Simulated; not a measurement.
These are the eigenvalues of the occupied orbitals of an atom or ion with whole-number occupations (hartree). Method: scalar-relativistic Kohn-Sham, r2SCAN, spin-polarised, spherical densities, finite nucleus; meta-GGA in the generalised Kohn-Sham scheme; Fermi nuclear charge, rms radius of each element as measured or else 0.836 A^(1/3) + 0.57 fm; computed with a radial shooting solver on a logarithmic mesh with Libxc functionals.

orbital  eigenvalue
1s        -8191.759
2s        -1717.057
2p        -1234.833
3s        -467.5331
3p        -339.6600
3d        -270.6039
4s        -138.1270
4p        -96.81428
4d        -70.51485
4f        -47.26076
5s        -38.27611
5p        -24.43158
5d        -14.61935
6s         -8.24714
5f         -5.77243
6p         -4.19888
6d         -1.36083
7s         -1.05043
7p         -0.27200

Which element is it, and in what charge state? The configuration may be excited. Open shells, if any, are filled with parallel spins first.

Answer. Z = 118, oganesson, charge 0: Og in [Rn] 5f14 6d10 7s2 7p6. The list shows which subshells hold electrons but not how many an open one holds; the 1s level, -8191.8 hartree, gives Z - s = 128.0 by -(Z - s)^2/2, which with screening and relativity narrows Z to a few neighbours, and the depths of the outer levels then fix element, charge and occupations together.

Time and hardware: the calculation behind this took 0.67 s of wall time on one thread of Intel Xeon Platinum 8259CL. The host was shared, so the time is rough.
